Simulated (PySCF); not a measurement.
# C3H10GeO2

The system: C3H10GeO2, a small molecule; neutral, singlet. The structure, one conformer, was relaxed in the gas phase by PBE0-D3(BJ)/def2-SVP. No frequency run checks that it is a minimum.

SMILES: CC(C)(O)[O][GeH3]

Coordinates in Å:
```
C1     -0.431   -0.092   -0.017
C2     -1.582   -0.769    0.710
C3     -0.810    1.277   -0.556
O4      0.625    0.018    0.905
Ge5     2.318    0.029    0.310
O6     -0.023   -0.854   -1.131
H7     -2.444   -0.901    0.041
H8     -1.254   -1.753    1.082
H9     -1.887   -0.171    1.579
H10    -1.662    1.202   -1.246
H11     0.039    1.710   -1.105
H12    -1.071    1.945    0.276
H13     2.749   -1.386   -0.118
H14     3.102    0.468    1.556
H15     2.502    1.032   -0.843
H16     0.029   -1.777   -0.853
```

Shieldings: GIAO PBE0/pcSseg-1. Shifts are against computed references at the same level: C TMS (σ 184.4 ppm), H TMS (σ 31.27 ppm). Core levels by delta-SCF with SCAN, pcX-2 on the ionised atom and pcseg-1 elsewhere, spin-free X2C; from the vacuum level, for chosen atoms.

Give the shieldings and core levels atom by atom.


| atoms | bonded to | σ (ppm) | δ (ppm) | core level (eV) |
| --- | --- | --- | --- | --- |
| C1 | 2 C + 2 O | 87.3 | 97.1 | 1s 293.46 |
| C2 | 1 C + 3 H | 151.1 | 33.3 | 1s 290.65 |
| C3 | 1 C + 3 H | 157.7 | 26.8 | 1s 290.49 |
| O4 | 1 C + 1 Ge | 234.2 | - | 1s 537.27 |
| Ge5 | 1 O + 3 H | 1449.3 | - | - |
| O6 | 1 C + 1 H | 203.5 | - | 1s 538.72 |
| H7 H8 H9 | 1 C | 29.92 | 1.34 | - |
| H10 H11 H12 | 1 C | 29.90 | 1.37 | - |
| H13 H14 H15 | 1 Ge | 26.37 | 4.89 | - |
| H16 | 1 O | 29.82 | 1.44 | - |

Values are those of this one static structure, with the three H of a rotating XH3 group averaged; atoms that internal rotation interchanges would show their mean in an NMR spectrum.

Which of O4, O6 holds its core electrons tightest, and by how much against the loosest?

O6 (bonded to 1 C + 1 H), by 1.45 eV over O4 (bonded to 1 C + 1 Ge).

By CAM-B3LYP/def2-SVPD (TDDFT singlets, Tamm-Dancoff triplets, ionisation by delta-SCF), where does absorption start, and what does vertical ionisation take?

The lowest singlet lies at 6.98 eV (f 0.014), the strongest of the first 6 at 7.97 eV (f 0.060), the lowest triplet at 6.64 eV; vertical ionisation takes 9.93 eV.

Shieldings and excitations lack spin-orbit coupling, which matters at and next to atoms heavier than Zn.

The 3 runs behind this took 6.6 min in all, one thread each of Arm Neoverse V1 on a shared host, launched as `OMP_NUM_THREADS=1 python cluster_run.py task.json out`.
